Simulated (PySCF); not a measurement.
Isomers of C5H11NO2Si2, one GFN2-xTB conformer each. Single-point energies are computed at PBE0/pcSseg-1 (PySCF, gas phase, no added dispersion term), electronic only.

| SMILES | GFN2-xTB relative energy (kJ/mol) |
| --- | --- |
| O=C(O)C#CCCN([SiH3])[SiH3] | 312.3 |
| CO[Si@@H]1CC[C@H](C#N)[SiH2]O1 | 2.1 |
| CO[Si@@H]1CC[C@@H](C#N)[SiH2]O1 | 0.0 |
| CO/C=C/[Si@H](C#N)CO[SiH3] | 412.0 |
| CO/C=C\[Si@H](C#N)CO[SiH3] | 422.2 |
| C#C[SiH2]N(C)[SiH]1OCCO1 | 135.5 |
| CN[Si@H](O[SiH3])c1ccco1 | 12.1 |
| C[SiH2]N([SiH3])CC#CC(=O)O | 340.4 |
| CO[SiH2][Si@H](O)n1cccc1 | 17.0 |
| CO[SiH2]c1ccc([SiH2]N)o1 | 183.3 |
| O=C(O)C#CCN([SiH3])C[SiH3] | 403.9 |

Conformers: `[O:1]=[C:2]([OH:3])[C:4]#[C:5][CH2:6][CH2:7][N:8]([SiH3:9])[SiH3:10]` with O1–C2–O3–H 0°, C5–C6–C7–N8 180°, C6–C7–N8–Si9 82°; `[CH3:1][O:2][Si@@H:3]1[CH2:4][CH2:5][C@H:6]([C:7]#[N:8])[SiH2:9][O:10]1` with C1–O2–Si3–C4 167°, O2–Si3–C4–C5 -89°, Si3–C4–C5–C6 -62°, C4–C5–C6–C7 -167°, C5–C6–Si9–O10 -42°; `[CH3:1][O:2][Si@@H:3]1[CH2:4][CH2:5][C@@H:6]([C:7]#[N:8])[SiH2:9][O:10]1` with C1–O2–Si3–C4 177°, O2–Si3–C4–C5 -150°, Si3–C4–C5–C6 65°, C4–C5–C6–C7 167°, C5–C6–Si9–O10 39°; `[CH3:1][O:2]/[CH:3]=[CH:4]/[Si@H:5]([C:6]#[N:7])[CH2:8][O:9][SiH3:10]` with C1–O2–C3–C4 1°, C3–C4–Si5–C6 143°, C4–Si5–C8–O9 -61°, Si5–C8–O9–Si10 175°; `[CH3:1][O:2]/[CH:3]=[CH:4]\[Si@H:5]([C:6]#[N:7])[CH2:8][O:9][SiH3:10]` with C1–O2–C3–C4 -169°, C3–C4–Si5–C6 56°, C4–Si5–C8–O9 -64°, Si5–C8–O9–Si10 180°; `[CH:1]#[C:2][SiH2:3][N:4]([CH3:5])[SiH:6]1[O:7][CH2:8][CH2:9][O:10]1` with C2–Si3–N4–C5 -37°, Si3–N4–Si6–O7 58°, N4–Si6–O7–C8 -120°, Si6–O7–C8–C9 -10°, O7–C8–C9–O10 21°, C8–C9–O10–Si6 -23°; `[CH3:1][NH:2][Si@H:3]([O:4][SiH3:5])[c:6]1[cH:7][cH:8][cH:9][o:10]1` with C1–N2–Si3–O4 -48°, N2–Si3–O4–Si5 -68°, N2–Si3–C6–C7 53°; `[CH3:1][SiH2:2][N:3]([SiH3:4])[CH2:5][C:6]#[C:7][C:8](=[O:9])[OH:10]` with C1–Si2–N3–Si4 69°, Si2–N3–C5–C6 74°, C7–C8–O10–H 180°; `[CH3:1][O:2][SiH2:3][Si@H:4]([OH:5])[n:6]1[cH:7][cH:8][cH:9][cH:10]1` with C1–O2–Si3–Si4 -177°, O2–Si3–Si4–O5 -72°, Si3–Si4–O5–H 54°, Si3–Si4–N6–C7 -47°; `[CH3:1][O:2][SiH2:3][c:4]1[cH:5][cH:6][c:7]([SiH2:8][NH2:9])[o:10]1` with C1–O2–Si3–C4 65°, O2–Si3–C4–C5 -24°, C6–C7–Si8–N9 -22°, C7–Si8–N9–H 175° and -46°; `[O:1]=[C:2]([OH:3])[C:4]#[C:5][CH2:6][N:7]([SiH3:8])[CH2:9][SiH3:10]` with O1–C2–O3–H 0°, C5–C6–N7–Si8 -89°, C6–N7–C9–Si10 63°.

What does PBE0/pcSseg-1 give for the same structures?

```tsv
SMILES	PBE0/pcSseg-1 E (Eh)	PBE0/pcSseg-1 (kJ/mol)	GFN2-xTB (kJ/mol)	point group
CO[Si@@H]1CC[C@H](C#N)[SiH2]O1	-980.68089	0.0	2.1	C1
CO[Si@@H]1CC[C@@H](C#N)[SiH2]O1	-980.68064	0.7	0.0	C1
CN[Si@H](O[SiH3])c1ccco1	-980.64357	98.0	12.1	C1
CO[SiH2][Si@H](O)n1cccc1	-980.63620	117.3	17.0	C1
C#C[SiH2]N(C)[SiH]1OCCO1	-980.60611	196.3	135.5	C1
CO[SiH2]c1ccc([SiH2]N)o1	-980.59588	223.2	183.3	C1
C[SiH2]N([SiH3])CC#CC(=O)O	-980.54743	350.4	340.4	C1
CO/C=C/[Si@H](C#N)CO[SiH3]	-980.54531	356.0	412.0	C1
CO/C=C\[Si@H](C#N)CO[SiH3]	-980.54237	363.7	422.2	C1
O=C(O)C#CCCN([SiH3])[SiH3]	-980.53413	385.3	312.3	Cs
O=C(O)C#CCN([SiH3])C[SiH3]	-980.49916	477.1	403.9	C1
```

GFN2-xTB puts CO[Si@@H]1CC[C@@H](C#N)[SiH2]O1 lowest instead; measured from each level's own lowest isomer, the values differ by up to 100.3 kJ/mol (CO[SiH2][Si@H](O)n1cccc1: 17.0 against 117.3). As drawn, the lowest has a C≡N group and an Si–O bond, which the highest lacks; the highest has a C=O bond, a C≡C bond and an O–H bond, which the lowest lacks. Neighbours about 10 kJ/mol apart or less (CO[Si@@H]1CC[C@H](C#N)[SiH2]O1 and CO[Si@@H]1CC[C@@H](C#N)[SiH2]O1; C[SiH2]N([SiH3])CC#CC(=O)O and CO/C=C/[Si@H](C#N)CO[SiH3]; CO/C=C/[Si@H](C#N)CO[SiH3] and CO/C=C\[Si@H](C#N)CO[SiH3]) can change places with a better method, another conformer or zero-point energy. CO[Si@@H]1CC[C@H](C#N)[SiH2]O1 and CO[Si@@H]1CC[C@@H](C#N)[SiH2]O1 are stereoisomers, 0.7 kJ/mol apart in the conformers taken. CO/C=C/[Si@H](C#N)CO[SiH3] and CO/C=C\[Si@H](C#N)CO[SiH3] are stereoisomers, 7.7 kJ/mol apart in the conformers taken.

Which frontier levels, dipoles and rotational constants go with these structures?

| SMILES | HOMO (eV, PBE0/pcSseg-1) | LUMO (eV) | dipole (D) | A, B, C (MHz) |
| --- | --- | --- | --- | --- |
| CO[Si@@H]1CC[C@H](C#N)[SiH2]O1 | -8.17 | 0.03 | 4.30 | 2015, 588.3, 526.5 |
| CO[Si@@H]1CC[C@@H](C#N)[SiH2]O1 | -8.18 | 0.05 | 4.59 | 2330, 557.8, 486.1 |
| CN[Si@H](O[SiH3])c1ccco1 | -6.73 | -0.22 | 1.65 | 1415, 626.1, 508.6 |
| CO[SiH2][Si@H](O)n1cccc1 | -6.02 | -0.62 | 3.90 | 2465, 491.3, 427.7 |
| C#C[SiH2]N(C)[SiH]1OCCO1 | -7.22 | -0.15 | 0.17 | 2237, 551.4, 510.6 |
| CO[SiH2]c1ccc([SiH2]N)o1 | -6.66 | -0.44 | 2.71 | 3327, 384.0, 351.2 |
| C[SiH2]N([SiH3])CC#CC(=O)O | -7.21 | -1.31 | 1.31 | 1421, 505.3, 440.5 |
| CO/C=C/[Si@H](C#N)CO[SiH3] | -7.25 | -0.41 | 3.43 | 809.8, 654.2, 379.3 |
| CO/C=C\[Si@H](C#N)CO[SiH3] | -7.14 | -0.68 | 4.26 | 1181, 548.9, 449.2 |
| O=C(O)C#CCCN([SiH3])[SiH3] | -7.21 | -1.18 | 2.37 | 2222, 296.9, 282.3 |
| O=C(O)C#CCN([SiH3])C[SiH3] | -6.74 | -1.26 | 1.41 | 1227, 458.0, 381.5 |

Cost: 11 timed runs behind this (PBE0/pcSseg-1 NMR shielding; inputs of 21 atoms) took 61 s to 2.2 min of wall time each (median 1.8 min), on one thread of various Arm Neoverse processors. The hosts were shared with other jobs.
